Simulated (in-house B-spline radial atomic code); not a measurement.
# Md IX (Md8+): [Rn] 5f7

Method: Dirac-Kohn-Sham BP86, spherical fractional occupations, Fermi nucleus of rms radius 5.89206 fm. Calculated with a B-spline radial code for spherical atoms.

Z_r = [3n² - l(l+1)]/(2<r>); Z_e = n√(-2ε); the last column is Slater's effective charge. Values are occupation-weighted means over j. An effective charge above Z reflects the relativistic contraction of the inner shells.

```csv
shell,electrons,ε (eV),<r> (bohr),Z_r,Z_e,Slater
1s,2,-145910,0.01181,126.97,103.56,100.70
2s,2,-28381,0.04866,123.31,91.34,96.85
2p,6,-23402,0.04646,107.62,82.95,96.85
3s,2,-7472.9,0.1274,106.00,70.31,89.75
3p,6,-6093.8,0.1326,94.29,63.49,89.75
3d,10,-4797.1,0.1231,85.30,56.33,79.85
4s,2,-2102.6,0.2745,87.44,49.72,73.25
4p,6,-1645.8,0.2972,77.39,43.99,73.25
4d,10,-1167.9,0.3102,67.69,37.06,61.85
4f,14,-728.97,0.2998,60.05,29.28,50.45
5s,2,-588.66,0.5548,67.60,32.89,43.35
5p,6,-438.11,0.6223,58.65,28.37,43.35
5d,10,-274.68,0.7158,48.20,22.47,29.85
6s,2,-180.39,1.139,47.42,21.85,17.30
6p,6,-137.52,1.331,39.83,19.08,17.30
5f,7,-131.53,0.9027,34.90,15.55,20.90
```

The least bound orbital is 6p3/2 at -129.9 eV, and it is also the most diffuse (<r> = 1.386 bohr).

Spin-orbit splittings of the orbital energies (j = l + 1/2 above j = l - 1/2 when positive): 2p 6160 eV, 3p 1453 eV, 3d 277 eV, 4p 396.6 eV, 4d 70.01 eV, 4f 19.59 eV, 5p 105.1 eV, 5d 15.93 eV, 6p 22.95 eV, 5f 2.897 eV.

For the 1s electron the small component carries 15.9 % of the norm, the zero-frequency Breit interaction raises the level by 713.8 eV, self-energy by 518.9 eV, and vacuum polarisation lowers it by 150.1 eV.

The density falls to 0.001 bohr⁻³ at 2.749 bohr; Σ<r²> = 34.146 bohr² gives, by the non-relativistic formula and without the paramagnetism of open shells, a Langevin diamagnetic susceptibility of -27.04×10⁻⁶ cm³/mol.

Timing: the calculation behind this took 2.5 s on one thread (processor not recorded).
